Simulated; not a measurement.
Sg I, configuration [Rn] 5f14 6d4 7s2. Method: Dirac Kohn-Sham, OLYP, spin-unpolarised, spherical densities, finite nucleus; open shells are shared between the two j in proportion to 2j + 1; Fermi nuclear charge, rms radius 5.97 fm (estimated from 0.836 A^(1/3) + 0.57 fm); computed with a radial shooting solver on a logarithmic mesh with Libxc functionals.

Spin-orbit splittings of the eigenvalues, e(l+1/2) - e(l-1/2), with zeta = 2 splitting/(2l+1) and mean radii in bohr:

shell  occ.  splitting (eV)  zeta (eV)  <r> j=l-1/2  <r> j=l+1/2
2p        6            7968       5312      0.03523      0.04757
3p        6            1903       1268       0.1092       0.1312
3d       10           347.2      138.9       0.1122       0.1183
4p        6           530.2      353.5       0.2487       0.2897
4d       10           90.47      36.19       0.2819       0.2932
4f       14           25.99      7.426       0.2735       0.2788
5p        6           144.8      96.55       0.5176       0.6015
5d       10           21.06      8.425       0.6463       0.6734
5f       14           3.724      1.064       0.8507       0.8747
6p        6           25.24      16.82        1.180        1.442
6d        4           1.414     0.5656        2.217        2.466

Time and hardware: the calculation behind this needed 0.28 s (wall time) on one thread (processor not recorded).
